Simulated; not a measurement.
Fr73+, configuration [Ne] 3s2 3p2. Calculated with a radial shooting solver on a logarithmic mesh with Libxc functionals: scalar-relativistic Kohn-Sham, PBEsol, spin-polarised, spherical densities, finite nucleus; open shells are filled with parallel spins first (spin-orbit coupling, left out, can overturn this in heavy ions); Fermi nuclear charge, rms radius 5.6951 fm.

Normalised radial functions P(r) = r R(r), r in bohr:

r	2s down	2p up	3p up
0.001097	1.0755	0.0378	0.0219
0.001362	1.2370	0.0537	0.0310
0.00169	1.4126	0.0761	0.0439
0.002081	1.5916	0.1063	0.0614
0.002582	1.7814	0.1503	0.0868
0.003205	1.9651	0.2120	0.1222
0.003977	2.1268	0.2979	0.1715
0.004897	2.2410	0.4113	0.2364
0.006078	2.2881	0.5710	0.3274
0.007543	2.2258	0.7852	0.4484
0.009287	2.0231	1.0546	0.5991
0.01153	1.6237	1.4101	0.7944
0.01431	0.9996	1.8467	1.0275
0.01775	0.1434	2.3559	1.2856
0.02186	-0.8664	2.8867	1.5299
0.02713	-2.0115	3.4235	1.7266
0.03367	-3.0900	3.8568	1.7853
0.04179	-3.8869	4.0762	1.6065
0.05145	-4.1972	3.9904	1.1259
0.06386	-3.9425	3.5473	0.2777
0.07925	-3.1708	2.7963	-0.8331
0.09836	-2.1362	1.9002	-1.9534
0.1211	-1.1988	1.1017	-2.7046
0.1503	-0.5144	0.5008	-2.8524
0.1865	-0.1626	0.1719	-2.3294
0.2297	-0.0376	0.0442	-1.4852
0.285	-0.0052	0.0071	-0.6880
0.3538	-0.0004	0.0007	-0.2211
0.4391	0.0000	0.0000	-0.0455

2s down: eigenvalue -24933 eV, 1 radial node at r = 0.0183 bohr, <r> = 0.0616 bohr, 90 % of the charge inside 0.0957 bohr. 2p up: eigenvalue -22121 eV, 0 radial nodes, <r> = 0.0564 bohr, 90 % of the charge inside 0.0919 bohr. 3p up: eigenvalue -9276.5 eV, 1 radial node at r = 0.0676 bohr, <r> = 0.149 bohr, 90 % of the charge inside 0.221 bohr.

The run behind this took 0.11 s (wall time) on one thread (processor not recorded).
